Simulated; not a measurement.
`CCB(Cl)Cl` + H₂O → `OB(Cl)Cl` + `CC` at 700 K and 1 bar (formal hydrolysis of a B–C bond).

Computed with an electronic-structure code on PBE0-D4/def2-TZVP structures; ΔE is electronic, products minus reactants. CCSD(T)/CBS is frozen-core, at the limit of the def2 triple- and quadruple-zeta sets. One conformer a species, not always the lowest.

```csv
species,CCSD(T)/CBS energy (Eh),H − E (kJ/mol),S (J/(mol·K))
`CCB(Cl)Cl`,-1023.55650,260.0,451.6
H₂O,-76.37685,80.5,218.4
`OB(Cl)Cl`,-1020.26445,102.6,361.9
`CC`,-79.71389,238.1,289.3
```

H − E and S are ideal-gas, rigid-rotor, harmonic terms from PBE0-D4/def2-TZVP, for one conformer and one mirror image of each species. 1 Eh = 2625.50 kJ/mol, R = 8.31446 J/(mol·K).

Problem. By hand: ΔE, ΔH, ΔS and ΔG.

Solution. ΔE = (-1020.26445) + (-79.71389) − (-1023.55650) − (-76.37685) = -0.04499 Eh = -118.1 kJ/mol. Δ(H − E) = 102.6 + 238.1 − 260.0 − 80.5 = 0.2, so ΔH = -117.9 kJ/mol. ΔS = 361.9 + 289.3 − 451.6 − 218.4 = -18.8 J/(mol·K). ΔG = -117.9 − 700 × (-18.8)/1000 = -104.7 kJ/mol.

Problem. By hand: the equilibrium constant, and the temperature at which ΔG would vanish if ΔH and ΔS stayed fixed.

Solution. log₁₀ K = −ΔG/(RT ln 10) = 7.8. ΔG = 0 at ΔH/ΔS = 6271 K, far beyond where these terms or the molecules hold.

ΔH outweighs TΔS. A doubt of 5 kJ/mol in ΔE shifts log₁₀ K by 0.4 here. Other conformers and mirror images would add mixing entropy, several J/(mol·K) or more a flexible species. Modes under 60 cm⁻¹, often nearly free rotors, make the harmonic entropy too high. These are equilibria of isolated gas molecules and say nothing of rates. Largest T1 diagnostic: 0.011 (customary marks: 0.02 for closed shells, 0.045 for open ones).

Wall-clock times of runs on species here (3 to 10 atoms): PBE0-D4/def2-TZVP relaxation (4 runs), 0.8 to 32 s each; PBE0-D4/def2-TZVP vibrational analysis (4 runs), 0.8 s to 2.4 min each. They ran on 2 to 4 threads of AMD EPYC 7R13 or Arm Neoverse V1 (where recorded). Some hosts were shared, so the times are rough. The program was a development build.
